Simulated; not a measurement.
Reactions of C2H7GaSe (`[CH3][GaH][Se]C`).

Computed with an electronic-structure code on PBE0-D4/def2-TZVP structures; ΔE is electronic, products minus reactants. CBS: MP2 limit from def2 TZ/QZ plus the TZ coupled-cluster correction, frozen cores. This one scheme is used for every species. Functionals use def2-TZVPP. def2 core potentials past Kr. For Ga, Ge, In, Mg, Se outer-core shells are correlated without core-valence functions, which leaves a few kJ/mol of doubt a bond. Scalar relativity is left out up to krypton. Each species was taken in one conformer, which may not be the lowest.

| reaction | HF/CBS(def2) (kJ/mol) | ωB97X-V (kJ/mol) |
| --- | --- | --- |
| `[CH3][GaH][Se]C` + `COCC=N` → `C[Se]CC=N` + `C[O][GaH][CH3]` | 20 | 5 |
| `[CH3][GaH][Se]C` + `[F][AlH][F]` → `C[Se][Al]([F])[F]` + `[CH3][GaH2]` | 4 | 8 |
| `[CH3][GaH][Se]C` + fluoromethane → `[CH3][GaH][CH2]F` + `C[SeH]` | 147 | 137 |
| `[CH3][GaH][Se]C` + `N[SiH](O)O` → `CN[SiH](O)O` + `C[Se][GaH2]` | 61 | 68 |
| `[CH3][GaH][Se]C` + H₂ → `C[SeH]` + `[CH3][GaH2]` | 72 | 91 |
| `[CH3][GaH][Se]C` + `[F][Mg][Cl]` → `C[Se][GaH][Cl]` + `[CH3][Mg][F]` | 80 | 71 |
| `[CH3][GaH][Se]C` + `[OH][GeH2][GeH2][F]` → `[CH3][GaH][GeH2][F]` + `C[Se][GeH2][OH]` | 32 | 30 |
| `[CH3][GaH][Se]C` + `[Cl][InH2]` → `C[Se][InH][Cl]` + `[CH3][GaH2]` | 2 | 6 |
| `[CH3][GaH][Se]C` + acetaldehyde → `C[Se]C(C)=O` + `[CH3][GaH2]` | 134 | 113 |
| `[CH3][GaH][Se]C` + ethylmethylamine → `CC[N](C)[GaH][CH3]` + `C[SeH]` | 79 | 62 |

Question: Give the CCSD(T)/CBS values in the same order. (Estimate.)

Answer: the program gave: 1, 12, 144, 78, 104, 72, 32, 3, 121, 60 kJ/mol.

Largest T1 diagnostic: 0.014, for `CC=O`.

Wall times of runs on species here (2 to 18 atoms): PBE0-D4/def2-TZVPP single point (26 runs), 0.05 to 13 s each on 2 to 4 threads, plus one NVIDIA H100 GPU for one of the runs; PBE0-D4/def2-TZVP vibrational analysis (17 runs), 0.15 s to 3.6 min each on 2 to 4 threads, plus one NVIDIA H100 GPU for one of the runs. They ran on various AMD EPYC, Arm Neoverse and Intel Xeon processors (where recorded). Some hosts and some GPUs were shared with other jobs. The program was a development build.
